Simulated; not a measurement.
Input:

Input:
```yaml
crystal:
  periodic: [false, false, false]
  atoms:
    - {symbol: P, position_ang: [-1.02027206, -0.47127800, -0.05348212]}
    - {symbol: P, position_ang: [1.02027508, 0.47110689, 0.05491295]}
    - {symbol: H, position_ang: [-1.51764144, 0.25666815, 1.06041507]}
    - {symbol: H, position_ang: [-1.51478581, 0.48948324, -0.97567300]}
    - {symbol: H, position_ang: [1.52191029, -0.49872576, 0.96366793]}
    - {symbol: H, position_ang: [1.51047169, -0.24485897, -1.06987245]}
basis:
  gaussian:
    orbitals: def2-TZVP
hamiltonian:
  xc: {name: HF}
relax: {f_tol: 0.003, max_steps: 100}
```

### Question
What final total energy does it print?

### Answer
-683.81687 Eh (HF/def2-TZVP). The basis has 98 functions.
